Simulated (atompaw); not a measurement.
## Pseudopotential generation for La: PAW (atompaw), PBEsol, scalar-relativistic.

Input for atompaw 4.2.0.5:

```
La 57
GGA-PBESOL scalarrelativistic loggrid 2001 logderivrange -5 5 251
6 6 5 4 0 0
6 0 1.5
6 1 0.5
5 2 1
4 3 0
0 0 0
c
c
c
c
v
v
c
c
c
v
v
c
c
v
v
3
3.00 2.55 2.90 2.25
n
n
y
1.85
n
y
0.05
n
custom polynom2 7 10 vanderbiltortho sinc
4 -0.5 troulliermartins
2.25
2.20
2.45
3.00
3.00
3.00
1.75
1.75
PWSCFOUT
UPFDX 0.0125d0 UPFXMIN -7.d0 UPFZMESH 57.d0
END
```

Command:

```bash
atompaw < La.input > La.log
```

The program printed (summary file):

```
Completed calculations for La (AE)

 Exchange-correlation type: GGA, Perdew-Burke-Ernzerhof modified (PBEsol)

 Radial integration grid is logarithmic
 r0 =   1.1779470E-04 h =   6.7142977E-03   n =      2001 rmax =   8.0000000E+01

 Scalar relativistic calculation

 AEatom converged in  34 iterations
   nz     =  57.00
   delta  =       2.686209294985E-14

 All Electron Orbital energies:
  n  l      occupancy      energy
  1  0      2.0000000E+00 -2.8469848E+03
  2  0      2.0000000E+00 -4.5326993E+02
  3  0      2.0000000E+00 -9.6966909E+01
  4  0      2.0000000E+00 -1.9601675E+01
  5  0      2.0000000E+00 -2.9043745E+00
  6  0      1.5000000E+00 -2.9551550E-01
  2  1      6.0000000E+00 -4.0630421E+02
  3  1      6.0000000E+00 -8.1971912E+01
  4  1      6.0000000E+00 -1.4724536E+01
  5  1      6.0000000E+00 -1.6873701E+00
  6  1      5.0000000E-01 -1.1849522E-01
  3  2      1.0000000E+01 -6.0416347E+01
  4  2      1.0000000E+01 -7.6690617E+00
  5  2      1.0000000E+00 -2.6083703E-01
  4  3      0.0000000E+00 -3.6402974E-01

 Total energy
   Total                    :   -16979.92127151525710

 ---
 Completed calculations for La (SC)

 Exchange-correlation type: GGA, Perdew-Burke-Ernzerhof modified (PBEsol)

 Radial integration grid is logarithmic
 r0 =   1.1779470E-04 h =   6.7142977E-03   n =      2001 rmax =   8.0000000E+01

 Scalar relativistic calculation

 SCatom converged in   8 iterations
   nz     =  57.00
   delta  =       2.565299910365E-15

 Valence Electron Orbital energies:
  n  l      occupancy      energy
   5  0      2.0000000E+00 -2.9043745E+00
   6  0      1.5000000E+00 -2.9551550E-01
   5  1      6.0000000E+00 -1.6873701E+00
   6  1      5.0000000E-01 -1.1849522E-01
   5  2      1.0000000E+00 -2.6083703E-01
   4  3      0.0000000E+00 -3.6402974E-01

 Total energy
   Total                    :   -16979.92127150592205
   Valence                  :     -451.16279548227544

 PAW parameters:
       lmax =            3
         rc =    3.0002549468383508
        irc =         1512
   rc_shape =    2.5537101367227932
    rc_vloc =    2.9011999821506667
    rc_core =    2.2629832680733051
   Vloc: Norm-conserving Troullier-Martins with l= 4;e=  -5.0000E-01
   Projector type: improved polynomial pseudization + Vanderbilt ortho.
   Sinc^2 compensation charge shape zeroed at   2.5537E+00

 Number of basis functions     8
 No.   n  nodes  l      Energy         Cp coeff         Occ
  1    5    4    0   -0.2904374E+01  0.9545567E+01  0.2000000E+01
  2    6    5    0   -0.2955155E+00  0.4898479E+02  0.1500000E+01
  3    5    3    1   -0.1687370E+01  0.3706151E+01  0.6000000E+01
  4    6    4    1   -0.1184952E+00  0.1166253E+02  0.5000000E+00
  5    5    2    2   -0.2608370E+00  0.2714549E+01  0.1000000E+01
  6  999    3    2    0.1850000E+01 -0.4954556E+00  0.0000000E+00
  7    4    0    3   -0.3640297E+00  0.1140477E+03  0.0000000E+00
  8  999    1    3    0.5000000E-01  0.1147218E+03  0.0000000E+00

 Eigenvalues of overlap operator (in the basis of projectors):
    1        3.46658755E-01
    2        1.00837667E+00
    3        2.64911250E+00
    4        4.40932022E+00
    5        4.47449023E+01
    6        7.01249639E+02
    7        1.02205668E+03
    8        1.71102195E+05

 Orbital leakage outside PAW augmentation regions
   orb  is_core?  %out_of_sphere
   1 0    T           0.00
   2 0    T           0.00
   3 0    T           0.00
   4 0    T           0.00
   5 0    F           1.14
   6 0    F          84.14
   2 1    T           0.00
   3 1    T          -0.00
   4 1    T           0.00
   5 1    F           4.50
   6 1    F          94.88
   3 2    T          -0.00
   4 2    T           0.00
   5 2    F          40.44
   4 3    F           2.31

 Summary of PAW energies
   Total valence energy     :   -451.16297866299442
   Smooth energy            :     10.31743011454703
   One center               :   -461.48040877754147
   Smooth kinetic           :     10.84501295900867
   Vloc energy              :     -2.70082499835727
   Smooth exch-corr         :     -6.73027928165453
   One-center xc            :   -392.79836658311132
```

The run took about 8.6 s on one core of a shared server CPU.
